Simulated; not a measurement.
`O[Si]O[SiH3]`. The species carries charge 0 and has multiplicity 1.

```xyz
8

O     2.370   -1.266   -0.727
Si    1.645   -0.604    0.591
O     0.201   -0.108   -0.050
Si   -1.208    0.641    0.353
H     1.892   -1.258   -1.563
H    -1.349    1.869   -0.468
H    -1.213    1.004    1.794
H    -2.338   -0.278    0.070
```

Problem. List the harmonic frequencies (cm⁻¹, unscaled) at PBE0-D4/def2-TZVP. (An estimate is asked.)

Solution. The calculation gave: 58, 93, 96, 287, 504, 592, 728, 731, 794, 893, 953, 956, 975, 1060, 2226, 2239, 2240, 3844.

Problem. Is this a minimum?

Solution. Yes, all 18 modes are real.

Problem. Give the ideal-gas thermochemistry at 298.15 K and 1 bar (rigid rotor, harmonic oscillator; point group Cs, symmetry number 1).

Solution. Zero-point energy 115.2 kJ/mol; H(298) − E = 134.7 kJ/mol; entropy 338.4 J/(mol·K), of which translation 165.3, rotation 108.1, vibration 65.1; G(298) − E = 33.8 kJ/mol. Modes under 100 cm⁻¹ are hindered rotations or soft bends, so the harmonic entropy is rough.

Problem. And at 400, 500, 600, 800 and 1000 K?

Solution. 
```
T (K)  H − E (kJ/mol)  S (J/mol/K)  G − E (kJ/mol)
  400           145.0        368.0            -2.2
  500           156.5        393.7           -40.3
  600           169.1        416.6           -80.9
  800           196.5        456.0          -168.2
 1000           226.2        489.0          -262.8
```

Wall-clock times of runs on this molecule (8 atoms): PBE0-D4/def2-TZVP relaxation, 56 s; PBE0-D4/def2-TZVP vibrational analysis, 83 s. They ran on 2 threads of AMD EPYC 7R13. The hosts were shared, and the program was a development build.
